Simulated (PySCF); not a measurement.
The aim was a calculation of C₄H₅, doublet, at a GFN2-xTB geometry with CAMB3LYP/6-31G** (PySCF).

The PySCF input:
```python
from pyscf import gto, scf, dft

mol = gto.Mole()
mol.atom = '''
C 
C  1 2.225781
C  1 1.458246 2 41.645188
C  1 1.458246 3 64.362139 2 -44.956654
H  1 1.076193 4 125.696722 2 161.836655
H  2 1.082886 3 117.683794 1 -64.191081
H  2 1.084713 6 113.491110 3 144.029760
H  3 1.074872 1 131.908214 5 1.166515
H  4 1.074872 1 131.908214 5 -1.166515
'''
mol.basis = '6-31g**'
mol.charge = 0
mol.spin = 1
mol.verbose = 4
mol.build()

mf = dft.UKS(mol)
mf.xc = 'camb3lyyp'
mf.kernel()
```

The log (banner, timings and long lists left out):

```
[INPUT]  5 H     -1.021096776765   0.272447777553   0.203285400938 AA   -1.929593254763   0.514851682822   0.384153732895 Bohr   0.0
[INPUT]  6 H      2.337620994761  -0.863271129902  -0.644124879852 AA    4.417463463132  -1.631346006759  -1.217219612939 Bohr   0.0
[INPUT]  7 H      3.170619789772   0.427033433338   0.318628938614 AA    5.991603047795   0.806976235042   0.602121429342 Bohr   0.0
[INPUT]  8 H      1.117862531510   0.233836524799   2.017778024734 AA    2.112454029466   0.441886989791   3.813047846912 Bohr   0.0
[INPUT]  9 H      1.117862533396   2.000833157625  -0.350391707320 AA    2.112454033030   3.781026688861  -0.662144363153 Bohr   0.0

nuclear repulsion = 108.897991130229
number of shells = 39
number of NR pGTOs = 143
number of NR cGTOs = 81
basis = 6-31g**
ecp = {}

******** <class 'pyscf.dft.uks.UKS'> ********
method = UKS
initial guess = minao
damping factor = 0
level_shift factor = 0
DIIS = <class 'pyscf.scf.diis.CDIIS'>
diis_start_cycle = 1
diis_space = 8
diis_damp = 0
SCF conv_tol = 1e-09
SCF conv_tol_grad = None
SCF max_cycles = 50
direct_scf = True
direct_scf_tol = 1e-13
number electrons alpha = 15  beta = 14
XC library pyscf.dft.libxc version 7.1.2
    S. Lehtola, C. Steigemann, M. J. T. Oliveira, and M. A. L. Marques,  SoftwareX 7, 1–5 (2018)
XC functionals = camb3lyyp
Traceback (most recent call last):
  File "input.py", line 23, in <module>
  File "<string>", line 2, in kernel
  File "site-packages/pyscf/scf/hf.py", line 2089, in scf
  File "site-packages/pyscf/dft/uks.py", line 184, in dump_flags
  File "site-packages/pyscf/dft/rks.py", line 367, in dump_flags
  File "site-packages/pyscf/dft/libxc.py", line 301, in xc_reference
  File "site-packages/pyscf/dft/libxc.py", line 1435, in _get_xc
  File "site-packages/pyscf/dft/libxc.py", line 1426, in _get_system_xc
  File "site-packages/pyscf/dft/libxc.py", line 1279, in __init__
  File "site-packages/pyscf/dft/libxc.py", line 686, in parse_xc
  File "site-packages/pyscf/dft/libxc.py", line 637, in parse_token
KeyError: "LibXCFunctional: name 'CAMB3LYYP' not found."
```

Find the mistake and give the fix.

The functional is misspelt as camb3lyyp. The program stops before any SCF cycle: `KeyError: "LibXCFunctional: name 'CAMB3LYYP' not found."`. Mend: type camb3lyp.
```diff
 mf = dft.UKS(mol)
-mf.xc = 'camb3lyyp'
+mf.xc = 'camb3lyp'
 mf.kernel()
```
The mended run converges to -155.18571 Eh.
